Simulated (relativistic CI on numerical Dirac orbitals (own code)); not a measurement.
## One change at a time: Ra64+

Base calculation: Dirac-Coulomb-Breit CI, KLI orbitals optimised for each configuration, model QED (radiative potential, 1s self-energy scaled to tabulated hydrogen-like ionisation energies), unscaled Slater integrals.

Configuration list (outside the closed core [Ne]): 3s2.3p6.3d6, 3s2.3p5.3d7, 3s2.3p4.3d8, 3s.3p6.3d7, 3p6.3d8, 3s.3p5.3d8, 3s2.3p6.3d5.4s, 3s2.3p6.3d5.4p, 3s2.3p4.3d7.4s, 3s2.3p6.3d5.4d, 3s2.3p4.3d7.4p, 3s2.3p5.3d6.4s, 3s2.3p6.3d5.4f, 3s2.3p4.3d7.4d, 3s.3p5.3d7.4s, 3s2.3p5.3d6.4p, 3s2.3p6.3d4.4s2, 3s2.3p5.3d6.4d, 3s.3p6.3d6.4s, 3p6.3d7.4s, 3s2.3p6.3d5.5s, 3p6.3d7.4p, 3p6.3d7.4d, 3s.3p6.3d5.4s2. Levels of other configurations are missing.

Variants: (1) valence Slater integrals scaled by 0.9; (2) Breit term removed; (3) one mean potential for all configurations. Shifts of the energy above 3s2.3p6.3d6 3F_4, in eV, for the lowest level and the first level of each name with at least 55 % of one term (blank where a level changes its place among those of its configuration and J or its character, or is not in the variant):

| Level | Base | Δ(1) | Δ(2) | Δ(3) |
| --- | --- | --- | --- | --- |
| 3s2.3p6.3d6 3F_4 | 0.000 | 0.000 | 0.000 | 0.000 |
| 3s2.3p6.3d6 3P_0 | 35.628 | -2.823 | -2.864 | -0.006 |
| 3s2.3p6.3d6 5D_3 | 151.609 | +0.946 | +2.174 | +0.016 |
| 3s2.3p6.3d6 3H_6 | 161.244 | -0.619 | +6.519 | +0.017 |
| 3s2.3p6.3d6 3G_5 | 161.672 | -0.495 | +4.976 | +0.016 |
| 3s2.3p6.3d6 3P_1 | 193.096 | -2.959 | +0.681 | +0.008 |
| 3s2.3p6.3d6 3F_3 | 193.963 | -3.308 | +2.244 | +0.008 |
| 3s2.3p6.3d6 5D_2 | 309.262 | +1.249 | +4.406 | +0.031 |
| 3s2.3p6.3d6 5D_0 | 312.545 | +0.933 | +3.643 | +0.030 |
| 3s2.3p6.3d6 3H_5 | 321.063 | -0.387 | +8.055 | +0.032 |
| 3s2.3p6.3d6 1I_6 | 324.496 | -0.961 | +9.936 | +0.032 |
| 3s2.3p6.3d6 1S_0 | 403.654 | -7.948 | +2.889 | +0.014 |
| 3s2.3p5.3d7 5G°_6 | 560.030 | +4.045 | +7.196 | -0.283 |
| 3s2.3p5.3d7 3P°_0 | 574.293 | +2.944 | +3.950 | -0.283 |

At this charge energies of transitions that change n are usually good to better than 1 %, and those within a shell (Δn = 0) to a few per cent.

Ionisation energy from the two ground configurations alone: base 7221.97 eV; Breit term removed 7225.88 eV. The NIST ASD value (theoretical) is 7222 eV.

LS names give the leading component of a level, which can be under half, so a name can repeat, a term be missing and a line seem to break the LS rules.

Timing: 4 timed runs behind this took 16 to 20 s of wall time each, on one thread (processor not recorded).
